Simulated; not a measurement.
Es32+, configuration [Kr] 4d10 4f14 5s2 5p5.

Calculated with a radial shooting solver on a logarithmic mesh with Libxc functionals: scalar-relativistic Kohn-Sham, PBE, spin-polarised, spherical densities, finite nucleus; open shells are filled with parallel spins first (spin-orbit coupling, left out, can overturn this in heavy ions); Fermi nuclear charge, rms radius 5.85 fm (estimated from 0.836 A^(1/3) + 0.57 fm).

Energy parts (eV):
part                       energy
total                  -907309.12
kinetic                1105133.49
electron-nucleus      -2264708.39
Hartree                 265890.60
exchange-correlation    -13624.82

Orbitals (lengths in bohr, moments of r in powers of bohr; r(90%) holds 90 % of the orbital's charge):
orbital,occ.,eigenvalue (eV),r(90%),<r^4>,<1/r>,<r^2>
1s up,1,-139962.9,0.0228,1.312e-07,140.8,0.0002114
1s down,1,-139962.5,0.0228,1.312e-07,140.8,0.0002114
2s up,1,-27720.48,0.0802,0.00001727,33.26,0.003124
2s down,1,-27720.27,0.0802,0.00001727,33.26,0.003124
2p up,3,-22575.87,0.0799,0.00001705,26.56,0.002915
2p down,3,-22575.55,0.0799,0.00001705,26.56,0.002915
3s up,1,-7863.098,0.194,0.0006045,12.18,0.02000
3s down,1,-7862.841,0.194,0.0006045,12.18,0.02000
3p up,3,-6457.231,0.207,0.0007646,10.33,0.02211
3p down,3,-6456.954,0.207,0.0007646,10.33,0.02211
3d up,5,-5374.903,0.195,0.0005950,9.491,0.01852
3d down,5,-5374.634,0.195,0.0005950,9.491,0.01852
4s up,1,-2756.693,0.403,0.01147,5.374,0.08984
4s down,1,-2756.268,0.403,0.01146,5.374,0.08983
4p up,3,-2294.334,0.441,0.01631,4.643,0.1064
4p down,3,-2293.884,0.441,0.01629,4.644,0.1063
4d up,5,-1879.057,0.463,0.01946,4.207,0.1136
4d down,5,-1878.551,0.463,0.01942,4.208,0.1135
4f up,7,-1460.172,0.460,0.01846,3.889,0.1049
4f down,7,-1459.653,0.459,0.01840,3.891,0.1048
5s up,1,-1274.719,0.757,0.1464,2.653,0.3288
5s down,1,-1272.372,0.757,0.1463,2.656,0.3285
5p up,3,-1107.168,0.830,0.2111,2.346,0.3941
5p down,2,-1104.658,0.831,0.2114,2.347,0.3942

The highest occupied level is 5p down at -1104.7 eV. Spin moment in Bohr magnetons: 1.

Cost: the calculation behind this took 0.26 s (wall time) on one thread (processor not recorded).
